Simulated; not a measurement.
An input meant for Na3I4⁻ (charge -1, singlet).

```yaml
crystal:
  periodic: [false, false, false]
  atoms:
    - {symbol: Na, position_ang: [1.295057, -1.319219, -1.009041]}
    - {symbol: Na, position_ang: [0.514643, 0.699362, 1.919822]}
    - {symbol: Na, position_ang: [-1.581064, 0.912166, -1.050912]}
    - {symbol: I, position_ang: [-1.202756, -1.600002, -2.660046]}
    - {symbol: I, position_ang: [-2.390041, 1.464342, 1.792351]}
    - {symbol: I, position_ang: [1.980357, -1.924851, 1.855927]}
    - {symbol: I, position_ang: [1.383814, 1.768203, -0.848101]}
basis:
  gaussian: {orbitals: def2-SVP, final_grid: {core_spheres: 20, valence_spheres: 16, degree: 47}}
total_charge: -1
hamiltonian: {xc: {name: wB97X-D}}
scf: {omitted_lower_state_checks: [starts]}
```

```sh
$ dft run in.yaml --threads 4 --pin off --events-out ev --progress --plain --max-ram 4787MiB
```

Shortened log:

```
Error: YAML parse error: error: line 14 column 19: hamiltonian.xc: no functional is named "wB97X-D"; the names, which are not case-sensitive, are SVWN5, SPW92, PBE, PBE0, PBEsol, revPBE, revPBE0, RPBE, rPW86-PBE, HSE06, wPBEh, LC-wPBE, HISS, HF, BLYP, B3LYP, B3LYP5, BHLYP, CAM-B3LYP, r2SCAN, r2SCANh, r2SCAN0, r2SCAN50, B97, wB97, wB97X, wB97X-V, B97M-V, wB97M-V, B2PLYP, B2GP-PLYP, PBE0-DH, PBE-QIDH
12 |   gaussian: {orbitals: def2-SVP, final_grid: {core_spheres: 20, valence_spheres: 16…
13 | total_charge: -1
14 | hamiltonian: {xc: {name: wB97X-D}}
15 | scf: {omitted_lower_state_checks: [starts]}
```

**Question.** Something in this input is off. What?

**Answer.** The method's name isn't one that the program takes here. The input was rejected before any iteration.

Time and hardware: the run behind this (7 atoms in its input) lasted 0.05 s of wall time on 4 threads of Arm Neoverse V1. The host was shared, so the time is rough. The program was a development build.
